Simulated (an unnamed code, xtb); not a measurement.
Two isomers of C5H5BrN2

Structure a is `Cc1cnc(Br)cn1`, a singlet and structure b is `Cc1ncncc1Br`, a singlet. Both are isolated molecules in the gas phase, relaxed with B3LYP/def2-SVP.

Quicker runs give these differences E(b) − E(a): GFN2-xTB −4.5 kcal/mol; HF/STO-3G −1.6 kcal/mol (at GFN2-xTB geometries); r2SCAN-D4/def2-SVP −3.4 kcal/mol (at GFN2-xTB geometries).

Task: Estimate E(b) − E(a) at the level CCSD(T)/def2-SVP + ΔMP2/def2-TZVPP.

Result: Calculated at CCSD(T)/def2-SVP + ΔMP2/def2-TZVPP: E(b) − E(a) = −5.0 kcal/mol, so structure b lies lower.

How the difference moves with the method:

| level | geometry | E(b) − E(a) (kcal/mol) | departure from the last row (kcal/mol) | job, with rough time for the two |
| --- | --- | --- | --- | --- |
| GFN2-xTB | GFN2-xTB | −4.5 | +0.5 | optimisation |
| HF/STO-3G | GFN2-xTB | −1.6 | +3.4 | single point, 0.62 s |
| r2SCAN-D4/def2-SVP | GFN2-xTB | −3.4 | +1.6 | single point, 5.5 s |
| B3LYP/def2-SVP | B3LYP/def2-SVP | −2.5 | +2.5 | optimisation, 38 s |
| HF/def2-SVP | B3LYP/def2-SVP | −6.2 | −1.2 | part of the CCSD(T) run |
| MP2/def2-SVP | B3LYP/def2-SVP | −2.9 | +2.0 | part of the CCSD(T) run |
| CCSD(T)/def2-SVP | B3LYP/def2-SVP | −4.4 | +0.6 | single point |
| CCSD(T)/def2-SVP + ΔMP2/def2-TZVPP | B3LYP/def2-SVP | −5.0 |  | single point, 2.9 min |

As drawn, both hold the same kinds of bond in the same numbers.

The levels shown agree on the order. The largest departure from CCSD(T)/def2-SVP + ΔMP2/def2-TZVPP is that of HF/STO-3G, 3.4 kcal/mol. The last row adds to CCSD(T) the change of the MP2 difference between the two basis sets, here −0.6 kcal/mol.

With thermal terms from frequencies at re-optimised GFN2-xTB minima (ideal gas, soft modes damped towards free rotors, one conformer each, 298.15 K, 1 atm): on the last row, ΔE + ΔZPE = −4.7, ΔH = −4.8, ΔG = −4.4 kcal/mol.

The correlated steps freeze 16 core orbitals; the filled d shell of Br is correlated, in a basis made for valence electrons. Run with the unnamed code, xtb 6.7.1; the last row on 4 threads of Arm Neoverse V1 on a shared host.

Wall-clock times with 13 atoms in the input: unnamed code (10 runs), 0.3 to 74 s each. They ran on 4 threads of Arm Neoverse V1. The machines were shared, so the times are rough. The unnamed code was a development build.
